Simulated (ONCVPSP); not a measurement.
**Building the ONCV potential for As (PBEsol, scalar-relativistic).**

Input for ONCVPSP 4.0.1:

```
# ATOM AND REFERENCE CONFIGURATION
# atsym  z   nc   nv     iexc    psfile
  As 33.00    5    3  -116133      upf
#
#   n    l    f
    1    0    2.00
    2    0    2.00
    2    1    6.00
    3    0    2.00
    3    1    6.00
    3    2   10.00
    4    0    2.00
    4    1    3.00
#
# PSEUDOPOTENTIAL AND OPTIMIZATION
# lmax
    2
#
#   l,   rc,      ep,       ncon, nbas, qcut
    0    1.20    0.00    4    7    6.20
    1    2.10    0.00    5    8    4.00
    2    1.20    0.00    4    8   15.60
#
# LOCAL POTENTIAL
# lloc, lpopt,  rc(5),   dvloc0
    0    5    1.20    0.00
#
# VANDERBILT-KLEINMAN-BYLANDER PROJECTORs
# l, nproj, debl
    0    0    2.70
    1    1    3.10
    2    2    3.40
#
# MODEL CORE CHARGE
# icmod, fcfact, rcfact
    0    0.00    0.00
#
# LOG DERIVATIVE ANALYSIS
# epsh1, epsh2, depsh
   -3.00    5.00    0.02
#
# OUTPUT GRID
# rlmax, drl
    6.00    0.01
#
# TEST CONFIGURATIONS
# ncnf
    4
# nvcnf
#   n    l    f
    3
    3    2   10.00
    4    0    2.00
    4    1    2.00
#
    3
    3    2   10.00
    4    0    2.00
    4    1    1.00
#
    3
    3    2   10.00
    4    0    2.00
    4    1    0.00
#
    3
    3    2   10.00
    4    0    1.00
    4    1    4.00
#
```

Command:

```bash
oncvpsp.x < As.dat > As.out
```

Output (shortened: citation, most of the input echo, consistency checks and plot data are left out):

```
ONCVPSP  (Optimized Norm-Conservinng Vanderbilt PSeudopotential)
scalar-relativistic version 4.0.1

#   n    l    f        energy (Ha)
    1    0    2.00    -4.3033646E+02
    2    0    2.00    -5.4593339E+01
    2    1    6.00    -4.7884185E+01
    3    0    2.00    -6.9789104E+00
    3    1    6.00    -4.9048089E+00
    3    2   10.00    -1.4935959E+00
    4    0    2.00    -5.3298506E-01
    4    1    3.00    -1.9096982E-01

Reference configufation results
  iterations    24
  all-electron total energy (Ha)   -2.25920662D+03

Begin loop to  construct optimized pseudo wave functions
and semi-local pseudopoentials for all angular momenta

Calculating optimized projector #   1

 for l=   0

    Fraction of norm inside rc  0.124422
    Optimizing pswf for qcut=   6.20 a_B^-1,  ecut=  19.21 Ha

optimize: ERROR ps0norm > uunorm, code will stop
```

The run stopped because the continuity conditions at rc already need more norm inside rc than the all-electron wave has, so norm conservation cannot be met.

The run took about 0.18 s on one core of a shared server CPU.
